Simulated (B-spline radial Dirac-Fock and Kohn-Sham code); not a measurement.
Compton profile of Ds⁹³⁺

System: darmstadtium as Ds⁹³⁺, configuration [Ne] 3s2 3p5 (predicted ground configuration).

Input of the calculation (task.json; shells as n, l, electrons):

```json
{"items": [{
  "Z": 110,
  "q": 93,
  "cfg": [[1, 0, 2], [2, 0, 2], [2, 1, 6], [3, 0, 2], [3, 1, 5]],
  "A": 282,
  "rrms": 6.0522,
  "do": ["scatter"],
  "s": [0.0, 0.07, 0.09, 0.11, 0.13, 0.16, 0.2, 0.24, 0.29, 0.36, 0.43, 0.53, 0.64, 0.78, 0.95, 1.15, 1.4, 1.7, 2.07, 2.51, 3.06, 3.72, 4.52],
  "pz": [0, 0.1, 0.2, 0.3, 0.4, 0.5, 0.6, 0.8, 1.0, 1.2, 1.4, 1.6, 1.8, 2.0, 2.5, 3.0, 4.0, 5.0, 7.0, 10.0, 15.0, 20.0, 30.0, 40.0, 60.0, 100.0],
  "hv_scatter": [1000, 2000, 5000, 10000, 30000, 50000, 200000, 500000]
}]}
```

Run with: `python xray_run.py task.json out`

These are calculated numbers from a radial atomic solver; the model is the impulse approximation on configuration-average Dirac-Fock orbitals. pz is in atomic units of momentum; subshell profiles are per electron, for a selection of subshells; open shells are spread over both j values by their weights.

```
 pz   J total  J 1s1/2   J 2p1/2   J 3s1/2   J 3p3/2
  0    0.3299  0.00539   0.00914    0.0409    0.0275
  1    0.3291  0.00539   0.00914    0.0405    0.0275
1.2    0.3288  0.00539   0.00914    0.0404    0.0275
1.4    0.3284  0.00539   0.00914    0.0402    0.0275
1.6    0.3279  0.00539   0.00914    0.0400    0.0275
1.8    0.3274  0.00539   0.00914    0.0398    0.0275
  2    0.3269  0.00539   0.00914    0.0395    0.0275
2.5    0.3252  0.00539   0.00914    0.0388    0.0275
  3    0.3231  0.00539   0.00914    0.0379    0.0274
  4    0.3178  0.00538   0.00914    0.0357    0.0273
  5    0.3111  0.00537   0.00914    0.0332    0.0271
  7    0.2934  0.00535   0.00913    0.0272    0.0261
 10    0.2585  0.00531   0.00910    0.0181    0.0230
 15    0.1923  0.00521   0.00895   0.00750    0.0146
 20    0.1384  0.00507   0.00864   0.00387   0.00699
 30   0.08296  0.00470   0.00743   0.00332   0.00170
 40   0.05596  0.00425   0.00580   0.00197   0.00149
 60   0.02523  0.00328   0.00294  0.000272  0.000779
100  0.007394  0.00175  0.000684  0.000103  9.12e-05
```

J(0) = 0.3299. The 3p3/2 subshell gives the largest part, 28 %.

Mean momentum ⟨p⟩ by subshell (a.u.): 1s1/2 167, 2s1/2 59.5, 2p1/2 75.6, 2p3/2 51.8, 3s1/2 29.9, 3p1/2 35.1, 3p3/2 28.3.
